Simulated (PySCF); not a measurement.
A species of formula C3H8O3S has this rotational fingerprint, computed with CAM-B3LYP/def2-SVPD in PySCF (dipole) on a GFN2-xTB geometry, gas phase:

```
Rotational constants : A = 3164, B = 2098, C = 1749 MHz
Dipole components    : |μa| = 2.48 D, |μb| = 1.36 D, |μc| = 2.59 D
Inertial defect      : -111.69 u·Å²
κ                    : -0.51
```

**Question.** Which structure is it? (One computed conformer of each.)
A. `[CH3:1][CH2:2][S:3](=[O:4])(=[O:5])[O:6][CH3:7]` with C1–C2–S3–O4 177°, C2–S3–O6–C7 86°
B. `[CH3:1][CH:2]([CH3:3])[S:4](=[O:5])(=[O:6])[OH:7]` with C1–C2–S4–O5 -173°, C2–S4–O7–H -124°

**Answer.** B. It is CC(C)S(=O)(=O)O, an asymmetric top, point group C1. The candidates at the same level (rigid rotor, commonest isotopes):

```
         SMILES  A (MHz)  B (MHz)  C (MHz)  μa (D)  μb (D)  μc (D)  Δ (u·Å²)  point group           rotor
CC(C)S(=O)(=O)O     3164     2098     1749    2.48    1.36    2.59   -111.69           C1  asymmetric top
  CCS(=O)(=O)OC     2917     2146     1713    0.81    4.25    1.89   -113.69           C1  asymmetric top
```

`CCS(=O)(=O)OC` has A 8 % too low. No structure here is proved a minimum.

Run times: of two timed runs behind this (TDDFT CAM-B3LYP/def2-SVPD; inputs of 15 atoms), the shorter needed 55 s of wall time and the longer 63 s, on one thread (processor not recorded).
